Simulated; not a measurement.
Reactions of BH$_{5}$O$_{3}$Si, SMILES `OB(O)O[SiH3]`.

Computed with an electronic-structure code on PBE0-D4/def2-TZVP structures; ΔE is electronic, products minus reactants. CBS: MP2 limit from def2 TZ/QZ plus the TZ coupled-cluster correction, frozen cores. This one scheme is used for every species. DFT in def2-TZVPP. B3LYP here is the variant with VWN-RPA as its local correlation; programs differ in this. Elements past krypton have def2 core potentials. For Br, Mo, Sc, Sn, Te outer-core shells are correlated without core-valence functions, which leaves a few kJ/mol of doubt a bond. Scalar relativity is left out up to krypton. One conformer a species, not always the lowest.

| reaction | B3LYP-D4 (eV) | CCSD(T)/CBS(def2) (eV) |
| --- | --- | --- |
| `OB(O)O[SiH3]` + `[SiH3]C[SiH2]Br` → `OB([SiH3])O[SiH3]` + `OC[SiH2]Br` | 2.64 | 2.76 |
| `OB(O)O[SiH3]` + `[F][Sc]([Cl])[Cl]` → `OB(Cl)O[SiH3]` + `[OH][Sc]([F])[Cl]` | 0.79 | 0.78 |
| `OB(O)O[SiH3]` + CH₃OH → `COB(O)O` + `O[SiH3]` | 0.03 | 0.02 |
| `OB(O)O[SiH3]` + `C[CH2][SnH3]` → `CCB(O)O[SiH3]` + `[OH][SnH3]` | 0.87 | 0.88 |
| `OB(O)O[SiH3]` + `O=C[TeH]` → `O=C[Te][SiH3]` + `OB(O)O` | 0.34 | 0.28 |
| `OB(O)O[SiH3]` + `C[SiH2]O[SiH2]N` → `C[SiH2]OB(O)O` + `N[SiH2]O[SiH3]` | 0.00 | 0.00 |
| `OB(O)O[SiH3]` + `CN[SiH](O)O` → `CN([SiH3])[SiH](O)O` + `OB(O)O` | 0.43 | 0.41 |
| `OB(O)O[SiH3]` + `[NH2][Mo]([F])(=[S])=[S]` → `NB(O)O[SiH3]` + `[OH][Mo]([F])(=[S])=[S]` | 0.22 | 0.27 |
| `OB(O)O[SiH3]` + `Brc1cccc2ccccc12` → `OB(Br)O[SiH3]` + `Oc1cccc2ccccc12` | 0.60 | 0.66 |
| `OB(O)O[SiH3]` + `O[SiH2]S` → `[SiH3]O[SiH2]S` + `OB(O)O` | -0.16 | -0.15 |

Largest T1 diagnostic: 0.025, for `[OH][Mo]([F])(=[S])=[S]`.

Wall-clock times of runs on species here (4 to 19 atoms): PBE0-D4/def2-TZVPP single point (29 runs), 0.8 to 22 s each on 2 to 4 threads, plus one NVIDIA H100 GPU for 5 of the runs; PBE0-D4/def2-TZVP vibrational analysis (18 runs), 21 s to 2.7 min each on 2 to 4 threads, plus one NVIDIA H100 GPU for one of the runs. They ran on various AMD EPYC, Arm Neoverse and Intel Xeon processors (where recorded). Some hosts and some GPUs were shared with other jobs. The program was a development build.
